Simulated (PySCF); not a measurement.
Isomers of C9H9F.

All values: PBE0/pcSseg-1 (PySCF) at GFN2-xTB geometries, gas phase, one conformer each.

(1) Rank by HOMO energy, highest first.
A. `[CH:1]#[C:2][CH2:3][C@@H:4]1[CH2:5]/[C:6](=[CH:7]\[F:8])[C:9]1=[CH2:10]` with C2–C3–C4–C5 174°
B. `C#C[C@H]1CC(=C\F)/C1=C/C`
C. `C[C@@]1(F)Cc2ccccc21`

Answers

(1) B (-6.39 eV), A (-6.58 eV), C (-7.18 eV).

All values together:

```csv
SMILES,μ (D),HOMO (eV),LUMO (eV),lowest IAO charge (e),highest IAO charge (e),lowest Hirshfeld charge (e),highest Hirshfeld charge (e)
C#C[C@H]1CC(=C\F)/C1=C/C,1.69,-6.39,-0.96,-0.422 (C),+0.200 (H),-0.121 (C),+0.090 (H)
C/C=C/c1ccccc1F,1.52,-6.48,-1.10,-0.420 (C),+0.285 (C),-0.114 (C),+0.087 (C)
C#CC[C@@H]1C/C(=C\F)C1=C,0.74,-6.58,-1.07,-0.331 (C),+0.200 (H),-0.122 (C),+0.089 (H)
C[C@@]1(F)Cc2ccccc21,1.83,-7.18,-0.53,-0.437 (C),+0.322 (C),-0.129 (C),+0.111 (C)
```

Conformers: `[CH3:1]/[CH:2]=[CH:3]/[c:4]1[cH:5][cH:6][cH:7][cH:8][c:9]1[F:10]` with C2–C3–C4–C5 7°; `[CH:1]#[C:2][CH2:3][C@@H:4]1[CH2:5]/[C:6](=[CH:7]\[F:8])[C:9]1=[CH2:10]` with C2–C3–C4–C5 174°.

Run times: 4 timed runs behind this (PBE0/pcSseg-1 NMR shielding; inputs of 19 atoms) took 28 s to 3.7 min of wall time each, on one thread of AMD EPYC or Arm Neoverse N1 (where recorded). Some hosts were shared with other jobs.
